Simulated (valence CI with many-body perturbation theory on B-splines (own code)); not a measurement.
# E1 line list for Po²⁺

Calculated by configuration interaction combined with many-body perturbation theory (CI+MBPT): four valence electrons over a frozen Dirac-Fock core [Xe] 4f14 5d10, a basis of 11 s, 11 p, 10 d, 8 f, 5 g, 2 h functions for each j, with the one-electron correlation potential Σ1 (screened to all orders), the two-electron term Σ2, the three-electron term Σ3, Breit, model QED; selected single and double excitations, second order for the rest, scaled by the run's own slope (own B-spline code, finite nucleus).

No measured levels were compared; by estimate levels hold to about 250 cm⁻¹ or 0.2 % of their energy and the worst to 1 %, as in measured heavy ions of charge 2 to 7. Among the levels kept, up to 640 cm⁻¹ of a level comes from second order outside the variational space, and about a tenth of that is noise between levels of different J, which matters for small intervals. The list stops below the first excitations out of the core.

Lines 201 to 250 of 577 in falling wavelength, among levels below 193244 cm⁻¹, chosen from the strongest by gf and those to the six lowest levels. Wavelengths and rates use the calculated energies, so an error of 200 cm⁻¹ moves a line at 462.9 nm by 0.93 % and its rate by three times that or more. Electric multipoles are in the length gauge, E1 and E2 with the static RPA response of the core. Weak lines are less certain than strong ones. Lines between different terms over intervals too small for the method are left out, as are lines whose strength nearly cancels. Where a level lies close to another of its J and parity, the split of strength between their lines is uncertain. The highest levels of a list are the least certain.

Levels are named by their leading jj configuration (3d3/2^4 stands for four electrons in 3d with j = 3/2), which in mixed levels can hold well under half, so a name can repeat and another be missing. Letters in brackets count levels of one name in rising energy.

| λ vac (nm) | Upper | Lower | A (s⁻¹) | S (a.u.) with core polarisation | S without |
| --- | --- | --- | --- | --- | --- |
| 462.9 | (6s^2 6p1/2 7p1/2) J=1 | (6s^2 6p1/2 7s) J=0 | 3.81e+07 | 5.59e+00 | 5.79e+00 |
| 461.5 | (6s^2 6p1/2 6f5/2) J=2 | (6s^2 6p3/2 6d5/2) J=1 | 8.94e+06 | 2.17e+00 | 2.20e+00 |
| 460.7 | (6s^2 6p1/2 7p1/2) J=1 | (6s^2 6p1/2 7s) J=1 [a] | 6.30e+07 | 9.12e+00 | 9.36e+00 |
| 458.8 | (6s^2 6p3/2 7p3/2) J=0 | (6s 6p1/2 6p3/2^2) J=1 [b] | 6.26e+07 | 2.99e+00 | 2.99e+00 |
| 455.8 | (6s^2 6p3/2 7p1/2) J=1 | (6s^2 6p3/2 7s) J=1 | 3.43e+07 | 4.81e+00 | 4.92e+00 |
| 453.4 | (6s^2 6p3/2 7p1/2) J=1 | (6s^2 6p3/2 6d3/2) J=2 | 6.75e+06 | 9.31e-01 | 8.95e-01 |
| 452.6 | (6s^2 6p3/2 7p3/2) J=3 | (6s^2 6p3/2 6d5/2) J=2 | 3.13e+06 | 1.00e+00 | 1.02e+00 |
| 449.0 | (6s^2 6p3/2 8s) J=2 | (6s^2 6p3/2 7p3/2) J=2 | 4.45e+07 | 9.94e+00 | 9.90e+00 |
| 442.0 | (6s^2 6p3/2 7p3/2) J=1 | (6s^2 6p3/2 6d5/2) J=2 | 6.48e+07 | 8.28e+00 | 8.27e+00 |
| 440.9 | (6s^2 6p3/2 7p1/2) J=2 | (6s^2 6p3/2 7s) J=1 | 3.96e+07 | 8.37e+00 | 8.67e+00 |
| 440.0 | (6s^2 6p3/2 8s) J=1 | (6s^2 6p3/2 7p3/2) J=2 | 1.03e+08 | 1.30e+01 | 1.29e+01 |
| 438.7 | (6s^2 6p3/2 7p1/2) J=2 | (6s^2 6p3/2 6d3/2) J=2 | 4.60e+07 | 9.58e+00 | 9.74e+00 |
| 435.2 | (6s^2 6p1/2 8s) J=0 | (6s^2 6p1/2 7p3/2) J=1 | 2.20e+08 | 8.94e+00 | 8.88e+00 |
| 432.9 | (6s^2 6p1/2 8s) J=1 | (6s^2 6p1/2 7p3/2) J=2 | 1.70e+08 | 2.04e+01 | 2.03e+01 |
| 427.5 | (6s^2 6p1/2 8s) J=1 | (6s^2 6p1/2 7p3/2) J=1 | 3.90e+07 | 4.52e+00 | 4.50e+00 |
| 427.5 | (6s^2 6p3/2 7p3/2) J=3 | (6s^2 6p3/2 6d5/2) J=4 | 1.08e+08 | 2.92e+01 | 2.91e+01 |
| 425.6 | (6s^2 6p3/2 7p1/2) J=1 | (6s 6p1/2 6p3/2^2) J=1 [a] | 5.61e+07 | 6.41e+00 | 6.50e+00 |
| 424.5 | (6s^2 6p3/2 7p1/2) J=1 | (6s^2 6p3/2 7s) J=2 | 1.14e+08 | 1.29e+01 | 1.33e+01 |
| 423.0 | (5g7/2 6s^2 6p1/2) J=3 | (6s^2 6p3/2 7p1/2) J=2 | 3.37e+06 | 8.81e-01 | 8.89e-01 |
| 420.6 | (6s^2 6p3/2 8s) J=2 | (6s^2 6p3/2 7p3/2) J=1 | 2.33e+07 | 4.27e+00 | 4.23e+00 |
| 417.9 | (6s^2 6p1/2 9p3/2) J=1 | (6s^2 6p1/2 7d5/2) J=2 | 5.46e+06 | 5.90e-01 | 5.87e-01 |
| 414.7 | (6s^2 6p1/2 7p3/2) J=1 | (6s^2 6p1/2 6d5/2) J=2 | 8.05e+07 | 8.50e+00 | 8.48e+00 |
| 414.5 | (6s^2 6p3/2 7p3/2) J=2 | (6s^2 6p3/2 6d5/2) J=2 | 1.82e+07 | 3.19e+00 | 3.15e+00 |
| 412.7 | (6s^2 6p3/2 8s) J=1 | (6s^2 6p3/2 7p3/2) J=1 | 7.24e+07 | 7.54e+00 | 7.51e+00 |
| 411.6 | (6s^2 6p3/2 7p1/2) J=2 | (6s^2 6p3/2 7s) J=2 | 6.38e+07 | 1.10e+01 | 1.14e+01 |
| 411.4 | (6s^2 6p3/2 8s) J=2 | (6s^2 6p3/2 7p3/2) J=3 | 1.55e+08 | 2.66e+01 | 2.65e+01 |
| 409.8 | (6s^2 6p1/2 7p3/2) J=2 | (6s^2 6p1/2 6d5/2) J=2 | 4.55e+06 | 7.73e-01 | 7.69e-01 |
| 409.2 | (6s^2 6p1/2 7p1/2) J=0 | (6s^2 6p1/2 7s) J=1 [b] | 2.24e+08 | 7.57e+00 | 7.76e+00 |
| 396.9 | (6s^2 6p1/2 8p3/2) J=2 | (6s 6p1/2 6p3/2^2) J=1 [b] | 3.35e+06 | 5.16e-01 | 5.14e-01 |
| 387.0 | (6s^2 6p1/2 7p3/2) J=2 | (6s^2 6p1/2 6d3/2) J=2 | 1.48e+07 | 2.12e+00 | 2.10e+00 |
| 383.2 | (6s^2 6p1/2 6f7/2) J=4 | (6s^2 6p3/2 6d5/2) J=3 | 2.96e+07 | 7.39e+00 | 7.52e+00 |
| 377.1 | (6s^2 6p1/2 8d5/2) J=3 | (6s^2 6p3/2 7p1/2) J=2 | 6.65e+06 | 1.23e+00 | 1.24e+00 |
| 375.9 | (6s^2 6p1/2 8s) J=1 | (6s^2 6p1/2 7p1/2) J=0 | 3.08e+07 | 2.42e+00 | 2.38e+00 |
| 375.4 | (5f7/2 6s^2 6p3/2) J=4 | (6s^2 6p3/2 6d5/2) J=3 | 3.25e+07 | 7.64e+00 | 7.80e+00 |
| 372.7 | (5f7/2 6s^2 6p1/2) J=4 | (6s 6p1/2 6p3/2^2) J=3 | 2.63e+07 | 6.05e+00 | 6.18e+00 |
| 369.4 | (6s^2 6p3/2 7p3/2) J=3 | (6s^2 6p3/2 6d3/2) J=2 | 2.09e+07 | 3.63e+00 | 3.77e+00 |
| 369.0 | (6s^2 6p1/2 7d3/2) J=2 | (6s^2 6p1/2 7p3/2) J=2 | 4.68e+07 | 5.80e+00 | 5.88e+00 |
| 367.5 | (5f7/2 6s^2 6p1/2) J=3 | (6s 6p1/2 6p3/2^2) J=2 [a] | 6.51e+07 | 1.12e+01 | 1.14e+01 |
| 365.4 | (6s^2 6p3/2 7d3/2) J=3 | (6s^2 6p3/2 7p3/2) J=2 | 1.98e+07 | 3.33e+00 | 3.37e+00 |
| 365.1 | (6s^2 6p1/2 7d3/2) J=2 | (6s^2 6p1/2 7p3/2) J=1 | 7.33e+06 | 8.80e-01 | 8.95e-01 |
| 363.8 | (6s^2 6p3/2 7p3/2) J=1 | (6s^2 6p3/2 7s) J=1 | 1.58e+08 | 1.13e+01 | 1.15e+01 |
| 362.2 | (6s^2 6p3/2 7p3/2) J=1 | (6s^2 6p3/2 6d3/2) J=2 | 6.11e+07 | 4.30e+00 | 4.36e+00 |
| 361.9 | (6s^2 6p1/2 6f5/2) J=3 [b] | (6s 6p1/2 6p3/2^2) J=2 [b] | 1.85e+07 | 3.03e+00 | 3.10e+00 |
| 361.6 | (6s^2 6p1/2 7p3/2) J=1 | (6s^2 6p1/2 7s) J=1 [b] | 2.67e+07 | 1.87e+00 | 1.93e+00 |
| 357.9 | (5f7/2 6s^2 6p3/2) J=2 | (6s^2 6p3/2 6d5/2) J=1 | 8.46e+07 | 9.57e+00 | 9.80e+00 |
| 357.9 | (6s^2 6p1/2 7p3/2) J=2 | (6s^2 6p1/2 7s) J=1 [b] | 1.64e+08 | 1.85e+01 | 1.91e+01 |
| 357.0 | (6s^2 6p1/2 6f5/2) J=2 | (6s 6p1/2 6p3/2^2) J=2 [b] | 9.54e+06 | 1.07e+00 | 1.10e+00 |
| 356.3 | (5f5/2 6s^2 6p3/2) J=3 | (6s 6p1/2 6p3/2^2) J=2 [b] | 4.44e+07 | 6.94e+00 | 7.08e+00 |
| 353.0 | (5g7/2 6s^2 6p1/2) J=3 | (5f5/2 6s^2 6p1/2) J=2 | 3.14e+08 | 4.78e+01 | 4.83e+01 |
| 352.8 | (6s^2 6p3/2 7d3/2) J=1 | (6s^2 6p3/2 7p3/2) J=2 | 2.49e+07 | 1.62e+00 | 1.65e+00 |

The run behind this took 6 min on one thread of Intel Xeon at 2.3 GHz. The host was shared, so the time is rough.
